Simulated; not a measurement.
Cm4+, configuration [Rn] 5f6.

All-electron calculation, non-relativistic Kohn-Sham, PBE, spin-unpolarised, spherical densities, point nucleus; relativity is left out, which matters for an element this heavy. Program: a radial shooting solver on a logarithmic mesh with Libxc functionals.

Energy parts (eV):
| part | energy |
|---|---|
| total | -772637.38 |
| kinetic | 772490.53 |
| electron-nucleus | -1828975.88 |
| Hartree | 296507.32 |
| exchange-correlation | -12659.35 |

Orbitals (lengths in bohr, moments of r in powers of bohr; r(90%) holds 90 % of the orbital's charge):
orbital	occ.	eigenvalue (eV)	r(90%)	<1/r>
1s	2	-109790.0	0.0280	95.44
2s	2	-19243.76	0.101	22.67
2p	6	-18647.21	0.0893	22.72
3s	2	-4949.875	0.237	8.962
3p	6	-4655.388	0.230	8.930
3d	10	-4105.210	0.206	8.886
4s	2	-1308.387	0.491	4.094
4p	6	-1170.353	0.495	4.020
4d	10	-912.4423	0.499	3.876
4f	14	-553.4818	0.495	3.656
5s	2	-319.6013	0.990	1.930
5p	6	-264.5460	1.04	1.843
5d	10	-167.3746	1.16	1.649
6s	2	-76.5168	2.16	0.8441
6p	6	-60.2184	2.39	0.7621
5f	6	-54.2587	1.65	1.219

The highest occupied level is 5f at -54.259 eV. The density falls to 0.001 e/bohr^3 at r = 3.36 bohr. Summed over all electrons, <r^2> = 48.70 bohr^2, which gives a Langevin (diamagnetic) susceptibility term of -38.6 x 10^-6 cm^3/mol.

The run behind this took 0.13 s of wall time on one thread (processor not recorded).
